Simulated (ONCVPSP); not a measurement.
# Scattering properties, ONCV potential for Ru (Z = 44)

ONCVPSP 4.0.1 input, shortened (lines: element, Z, core and valence counts, functional; n l f; lmax; l rc ep ncon nbas qcut; lloc lpopt rc5 dvloc0; l nproj debl; icmod fcfact rcfact), PBE, scalar-relativistic:

```
  Ru 44.00    7    3        4      upf
    1    0    2.00
    2    0    2.00
    2    1    6.00
    3    0    2.00
    3    1    6.00
    3    2   10.00
    4    0    2.00
    4    1    6.00
    4    2    7.00
    5    0    1.00
    2
    0    2.90    0.00    4    9    2.90
    1    1.35    0.00    3    8   12.00
    2    1.30    0.00    4    8    7.30
    4    4    0.85    0.00
    0    1    2.10
    1    1    0.60
    2    2    3.50
    3    3.75    1.65
```

The phase is arctan(r·R′/R) of the radial function R(r), unwrapped; energies in Ha, scanned from -3 to 5 Ha. A pole is an energy at which the radial function vanishes at the test radius. The pseudo phase is shifted by a multiple of π to meet the all-electron one at the reference energy, and phase errors are pseudo minus all-electron; the curves can meet again beyond the range given. Levels narrower than the energy grid can be missing from the lists of poles. n/a: not evaluated, since a narrow level or a reset projector energy made the automatic matching unsafe.

Task: For each channel, where are the poles, and over which energies does the pseudopotential scatter like the atom?

Result:

```
channel  radius (bohr)  reference energy (Ha)  poles, all-electron     poles, pseudo  unbroken range about the reference energy with phases within 0.05 rad  phase error 1 Ha above the reference energy (rad)
      s           2.95                  -0.16           0.63, 4.06  0.39, 0.94, 4.41                                                                    n/a                                                n/a
      p           1.37                  -1.71                 0.22              0.17                                                              below 2.4                                             -0.002
      d           1.32                  -0.19                 3.03              3.03                                                        the whole range                                             -0.000
```

Note: ghosts flagged at negative energy: s at -265.6 eV; no localised positive-energy state flagged. A true bound ghost makes a file unfit for plane-wave use.

Phases in the d channel:

| E (Ha) | all-electron | pseudo |
| --- | --- | --- |
| -2.98 | 0.984 | 0.983 |
| -2.54 | 0.875 | 0.874 |
| -2.10 | 0.710 | 0.709 |
| -1.66 | 0.451 | 0.450 |
| -1.22 | 0.058 | 0.058 |
| -0.78 | -0.409 | -0.409 |
| -0.34 | -0.794 | -0.794 |
| 0.10 | -1.047 | -1.047 |
| 0.54 | -1.209 | -1.209 |
| 0.98 | -1.319 | -1.319 |
| 1.42 | -1.397 | -1.397 |
| 1.86 | -1.457 | -1.457 |
| 2.30 | -1.505 | -1.505 |
| 2.74 | -1.546 | -1.546 |
| 3.18 | -1.583 | -1.583 |
| 3.62 | -1.616 | -1.616 |
| 4.06 | -1.649 | -1.649 |
| 4.50 | -1.683 | -1.683 |
| 4.94 | -1.718 | -1.719 |

The ONCVPSP run behind this needed 3.1 s of wall time on one thread (processor not recorded).
